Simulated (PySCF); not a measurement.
CH₃ISe, singlet, at a GFN2-xTB geometry (all electrons, no relativity); CASSCF(2,3)/STO-3G run with PySCF.

Starting point, a job that works:

Input for PySCF:
```python
from pyscf import gto, scf, mcscf
import numpy

mol = gto.Mole()
mol.atom = '''
    Se    0.196659    0.892146    0.993914
    I    -0.210618   -0.980985   -0.572483
    C     0.479652    2.317741   -0.310219
    H     0.673904    3.220091    0.264249
    H    -0.413742    2.448918   -0.917745
    H     1.338295    2.083804   -0.936679
'''
mol.basis = 'sto-3g'
mol.charge = 0
mol.spin = 0
mol.verbose = 4
mol.build()

mf = scf.RHF(mol)
mf.kernel()
mc = mcscf.CASSCF(mf, 3, 2)
mc.fix_spin_(ss=0.0)
mc.kernel()
occ = numpy.linalg.eigvalsh(mc.fcisolver.make_rdm1(mc.ci, mc.ncas, mc.nelecas))[::-1]
ss = mc.fcisolver.spin_square(mc.ci, mc.ncas, mc.nelecas)[0]
print('natural occupations', occ.round(4), ' <S^2>', round(ss, 4))
```

It converges to -9263.44106 Eh.

Edit:
```diff
 mf.kernel()
-mc = mcscf.CASSCF(mf, 3, 2)
+mc = mcscf.CASSCF(mf, 2, 3)
 mc.fix_spin_(ss=0.0)
```

Question: Predict the outcome of the edited job.

Answer: The numbers of orbitals and electrons are swapped; PySCF takes orbitals first. The run stops with an error: `AssertionError`.

Edit:
```diff
 mf.kernel()
-mc = mcscf.CASSCF(mf, 3, 2)
+mc = mcscf.CASSCF(mf, 54, 2)
 mc.fix_spin_(ss=0.0)
```

Question: What happens when this is run?

Answer: The active space reaches past the basis. The run stops with an error: `AssertionError`.

Edit:
```diff
 mc.fix_spin_(ss=0.0)
+mc.max_cycle_macro = 1
 mc.kernel()
```

Question: Predict the outcome of the edited job.

Answer: max_cycle_macro is too small. The run doesn't converge: `1-step CASSCF not converged,   1 macro ( 21 JK   4 micro) steps`.
